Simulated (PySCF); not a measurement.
# ³¹P chemical shifts

PySCF calculation with GIAO PBE0/pcSseg-1 shieldings and GFN2-xTB geometry; rapidly exchanging positions averaged, one computed conformer, relativity neglected, isolated molecule.

Shieldings were converted by a linear fit to measured shifts: ³¹P: δ = 270.09 − 0.828σ (rms 18.1 ppm, 64 shifts vs H3PO4, solution or neat liquid). A few per cent of atoms miss by over 2 rms, more outside the fitted compound classes.

Question: Give the ³¹P shifts of `CCCP1CC(CC)C1`, `C=[P@@]1(C)CCC[C@H]1CC`.

Answer: 
```
              compound                                     environment  δ (ppm)
         CCCP1CC(CC)C1  phosphorus bonded to 3 C, in a 4-membered ring    -19.6
C=[P@@]1(C)CCC[C@H]1CC  phosphorus bonded to 4 C, in a 5-membered ring     17.3
```

Question: Match the shifts 93.4, 68.4, 26.2, -31.6, -116.8 ppm to `C=C(C)P1CCSCC1`, `C=CC[P@](C)(=S)C(=C)C`, `CCC1=C(C(C)C)[P@@H]1=S`, `S=[P@]12CCC[C@H]1CCC2`, `Cc1nn(C(C)C)c(Cl)p1`.

Answer: 93.4: Cc1nn(C(C)C)c(Cl)p1 (phosphorus bonded to 2 C, in a 5-membered ring); 68.4: S=[P@]12CCC[C@H]1CCC2 (phosphorus bonded to 3 C, S, in a 5-membered ring); 26.2: C=CC[P@](C)(=S)C(=C)C (phosphorus bonded to 3 C, S); -31.6: C=C(C)P1CCSCC1 (phosphorus bonded to 3 C, in a 6-membered ring); -116.8: CCC1=C(C(C)C)[P@@H]1=S (phosphorus bonded to 2 C, S, H, in a 3-membered ring).

Cost: 7 timed runs behind this (PBE0/pcSseg-1 NMR shielding; inputs of 20 to 26 atoms) took 50 s to 2.6 min of wall time each (median 58 s), on one thread of various Arm Neoverse processors (where recorded). Some hosts were shared with other jobs.
